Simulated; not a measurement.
A set of 12 reactions (substitution), with CCSD(T)/CBS values in kJ/mol:

```
                                                              reaction     ΔE
                   `CO[SiH](C)Cl` + `CNCO` → `CN(C)CO` + `C[SiH](O)Cl`  -38.0
               `[SiH3]N[CH2][GeH3]` + H₂S → `S[CH2][GeH3]` + `N[SiH3]`  -33.3
                         `OC(O)F` + `O[SiH2]F` → `OC(F)O[SiH2]F` + H₂O   -0.5
                 `CCC(C)(C)OC(C)=O` + `BO` → `BOC(C)=O` + `CCC(C)(C)O`   38.2
                                    `CCCCS` + `OCF` → `CCCOCF` + CH₃SH   39.5
                  `O=[CH][SnH2][OH]` + `NBN` → `NBNC=O` + `[OH][SnH3]`  -49.2
                                    `C=CSC` + CH₃NH₂ → `C=CNC` + CH₃SH    2.7
      `CC[CH2][ZnH]` + `[SiH3][AsH2]` → `CC[AsH][SiH3]` + `[CH3][ZnH]`  -24.1
                         `CO[Si]N` + `N[SiH3]` → `CN[SiH3]` + `N[Si]O`   -8.8
`[SiH3]C[SiH2]Br` + `[SiH3][AsH2]` → `[SiH3]C[AsH][SiH3]` + `[SiH3]Br`   43.5
                            `C[Se]C(O)O` + `BS` → `BSC(O)O` + `C[SeH]`    8.4
                   `[SiH3]C[SiH2]Br` + `BO` → `BOC[SiH3]` + `[SiH3]Br`  122.4
```

Program: an electronic-structure code. Geometries: PBE0-D4/def2-TZVP. ΔE: electronic, gas phase. CCSD(T)/CBS adds triple-zeta CCSD(T) − MP2 to the extrapolated MP2 energy (def2 sets, frozen cores). This one scheme is used for every species. Functionals use def2-TZVPP. B3LYP here is the variant with VWN-RPA as its local correlation; programs differ in this. def2 core potentials past Kr. For As, Br, Ge, Se, Sn outer-core shells are correlated without core-valence functions, which leaves a few kJ/mol of doubt a bond. Scalar relativity is left out up to krypton. Each species was taken in one conformer, which may not be the lowest.

(1) Give the mean, mean absolute and largest difference (level minus CCSD(T)/CBS, kJ/mol) for: PBE-D4, r2SCAN-D4, PBE0-D4, ωB97X-V, ωB97M-V, PBE, B3LYP, HF/def2-TZVPP, CCSD/def2-TZVPP, CCSD(T)/def2-TZVPP, HF/def2-QZVPP, SCS-MP2/def2-QZVPP, HF/CBS(def2), CCSD/CBS(def2). (An estimate is asked.)

The largest T1 diagnostic in the set is 0.016, for `O=[CH][SnH2][OH]` (customary mark 0.02).

CCSD(T)/CBS is a level of theory with its own doubt, and the functionals carry their triple-zeta basis error, so these figures describe this set and don't rank the functionals.

## Answers

(1) The program gave:
| level | mean | mean absolute | largest |
| --- | --- | --- | --- |
| PBE-D4 | -1.3 | 3.8 | -7.8 |
| r2SCAN-D4 | -1.1 | 4.3 | -12.9 |
| PBE0-D4 | -1.2 | 3.6 | -13.2 |
| ωB97X-V | -1.5 | 4.6 | -12.0 |
| ωB97M-V | -0.7 | 3.2 | -8.1 |
| PBE | -1.9 | 4.9 | -9.8 |
| B3LYP | -2.3 | 6.8 | -16.3 |
| HF/def2-TZVPP | -3.5 | 9.5 | -23.2 |
| CCSD/def2-TZVPP | -0.6 | 2.9 | -7.1 |
| CCSD(T)/def2-TZVPP | -0.5 | 2.2 | -5.7 |
| HF/def2-QZVPP | -3.6 | 9.6 | -22.8 |
| SCS-MP2/def2-QZVPP | -0.5 | 1.6 | -3.7 |
| HF/CBS(def2) | -3.6 | 9.7 | -22.7 |
| CCSD/CBS(def2) | -0.2 | 1.2 | -3.2 |

Wall-clock times of runs on species here (3 to 23 atoms): PBE-D4/def2-TZVPP single point (42 runs), 0.2 to 25 s each on 2 to 5 threads, plus one NVIDIA H100 GPU for 3 of the runs; r2SCAN-D4/def2-TZVPP single point (42 runs), 0.45 to 31 s each on 2 to 5 threads, plus one NVIDIA H100 GPU for 3 of the runs; wB97X-V/def2-TZVPP single point (42 runs), 0.45 to 25 s each on 2 to 5 threads, plus one NVIDIA H100 GPU for 3 of the runs; CCSD(T)/def2-QZVPP single point (9 runs), 1.4 s to 1.9 min each on 2 to 4 threads, plus one NVIDIA H100 GPU for one of the runs; PBE0-D4/def2-TZVP relaxation (42 runs), 0.6 to 89 s each on 2 to 5 threads, plus one NVIDIA H100 GPU for 3 of the runs; PBE0-D4/def2-TZVP vibrational analysis (34 runs), 0.8 s to 4.7 min each on 2 to 4 threads. They ran on various AMD EPYC, Arm Neoverse and Intel Xeon processors (where recorded). Some hosts and some GPUs were shared, so the times are rough. The program was a development build.
